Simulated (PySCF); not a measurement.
C₄H₃NO, SMILES N#CC1=CCO1. Heavy atoms are numbered as in [N:1]#[C:2][C:3]1=[CH:4][CH2:5][O:6]1. Hydrogens are named by the atom that carries them.

Coordinates come from a B3LYP-D3(BJ)/def2-SVP optimisation. This is a generated structure with no PubChem entry under its InChIKey; it may be hypothetical.

Method: PBE/pcSseg-1 (PySCF).

GIAO shieldings, no solvent; atoms alike by connectivity are averaged. δ = σ(ref) − σ: ¹⁵N against NH3 (σ = 267.0 ppm); ¹³C against TMS (σ = 182.0 ppm); ¹⁷O against H2O (σ = 334.3 ppm); ¹H against TMS (σ = 31.49 ppm), references at their B3LYP-D3(BJ)/def2-TZVP geometries, non-relativistic.

| nucleus | atoms | count | δ (ppm) |
|---|---|---|---|
| ¹⁵N | N1 | 1 | 327.6 |
| ¹³C | C3 | 1 | 144.7 |
| ¹³C | C4 (CH) | 1 | 126.9 |
| ¹³C | C2 | 1 | 115.8 |
| ¹³C | C5 (CH2) | 1 | 85.0 |
| ¹⁷O | O6 | 1 | 197.3 |
| ¹H | H on C4 | 1 | 6.62 |
| ¹H | H on C5 | 2 | 5.48 |
